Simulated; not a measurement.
Species: Hs11+. Configuration: [Rn] 5f11. All-electron calculation, non-relativistic Kohn-Sham, LDA (Slater exchange, Perdew-Wang correlation), spin-unpolarised, spherical densities, point nucleus; relativity is left out, which matters for an element this heavy. Program: a radial shooting solver on a logarithmic mesh with Libxc functionals.

Normalised radial functions P(r) = r R(r), r in bohr:

```
   r/bohr * 5s, o 6s (the largest magnitude, 1.62, reaches the edge; | marks zero, & curves that meet)
0.0006217                             |&
0.0007179                             |&
0.0008225                             |&
0.0009499                             |o*
 0.001097                             |o*
 0.001267                             |o*
 0.001463                             |o*
  0.00169                             |o*
 0.001936                             |o *
 0.002236                             | o*
 0.002582                             | o*
 0.002982                             | o *
 0.003444                             | o *
 0.003977                             | o *
 0.004557                             | o  *
 0.005263                             |  o *
 0.006078                             |  o *
 0.007019                             |  o *
 0.008106                             |  o *
 0.009362                             | o  *
  0.01081                             | o *
  0.01239                             | o*
  0.01431                             |o*
  0.01652                             o*
  0.01908                            *o
  0.02204                          * o|
  0.02545                        *  o |
  0.02916                      *   o  |
  0.03367                     *   o   |
  0.03889                     *   o   |
  0.04491                     *   o   |
  0.05186                       *  o  |
   0.0599                           *o|
  0.06862                             |o*
  0.07925                             |  o  *
  0.09153                             |    o    *
   0.1057                             |     o     *
   0.1221                             |    o    *
    0.141                             |  o  *
   0.1615                            &|
   0.1865                    *   o    |
   0.2154              *      o       |
   0.2488             *       o       |
   0.2873                 *      o    |
   0.3318                          *  o
   0.3832                             |     o  *
   0.4391                             |         o        *
   0.5071                             |          o              *
   0.5856                             |      o                   *
   0.6763                             o                      *
    0.781                     o       |                *
    0.902              o              |          *
    1.033          o                  |     *
    1.193          o                  |  *
    1.378             o               |*
    1.592                  o          *
    1.838                      o      *
    2.123                          o  *
    2.432                            o*
    2.809                             &
    3.244                             &
    3.747                             &
```

5s: eigenvalue -615.88 eV, 4 radial nodes at r = 0.0177, 0.0650, 0.159, 0.344 bohr, <r> = 0.583 bohr, 90 % of the charge inside 0.816 bohr. 6s: eigenvalue -225.89 eV, 5 radial nodes at r = 0.0177, 0.0648, 0.157, 0.329, 0.676 bohr, <r> = 1.16 bohr, 90 % of the charge inside 1.60 bohr.

Timing: the calculation behind this needed 0.13 s on one thread (processor not recorded).
